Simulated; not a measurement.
All-electron atom: Es III in [Rn] 5f9.5 7p1.5 (fractional occupations, a model configuration). Calculated with a radial shooting solver on a logarithmic mesh with Libxc functionals: scalar-relativistic Kohn-Sham, SCAN, spin-polarised, spherical densities, finite nucleus; open shells are filled with parallel spins first (spin-orbit coupling, left out, can overturn this in heavy ions); meta-GGA in the generalised Kohn-Sham scheme; Fermi nuclear charge, rms radius 5.85 fm (estimated from 0.836 A^(1/3) + 0.57 fm).

Unscreened Slater integrals over Kohn-Sham orbitals (cm^-1). They are taken over the spin-up orbitals.

integral    value
F0(7p,7p)   50513
F2(7p,7p)   28371
F0(7p,5f)   64630
F2(7p,5f)   11244
G2(7p,5f)  2940.3
G4(7p,5f)  2643.9
F0(7p,6p)   62586
F2(7p,6p)   16340
G0(7p,6p)  2867.1
G2(7p,6p)  4040.1
F0(7p,6s)   63860
G1(7p,6s)  5281.0
F0(5f,5f)  186960
F2(5f,5f)   93168
F4(5f,5f)   60969
F6(5f,5f)   44819
F0(5f,6p)  144460
F2(5f,6p)   62756
G2(5f,6p)   39263
G4(5f,6p)   29316
F0(5f,6s)  167270
G3(5f,6s)   50918
F0(6p,6p)  126660
F2(6p,6p)   69745
F0(6p,6s)  138490
G1(6p,6s)   85578
F0(6s,6s)  156360

Derived for the open shells (J is the average intra-shell exchange parameter used in DFT+U). 5f: F4/F2 = 0.654, F6/F2 = 0.481, J = (286 F2 + 195 F4 + 250 F6)/6435 = 7730 cm^-1. 7p: J = F2/5 = 5674 cm^-1.

Run time: the run behind this needed 0.35 s on one thread (processor not recorded).
